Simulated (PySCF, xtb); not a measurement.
C₂H₁₀FNSi₂, SMILES CC[SiH2][Si@@H](N)F.

GFN2-xTB (xtb) at its own geometry gives an orbital gap of 4.50 eV and a dipole moment of 1.96 D.

Geometry optimised at PBE0-D3(BJ)/def2-SVP. The structure was generated by enumeration; whether it is a known compound was not checked. The values are those of a single conformer.

Task: What does PBE/def2-TZVP run with PySCF give? (An estimate is asked for; the answer gives what the named calculation found.)

Result: gap 5.71 eV (levels -6.51 and -0.80 eV), dipole 2.43 D.
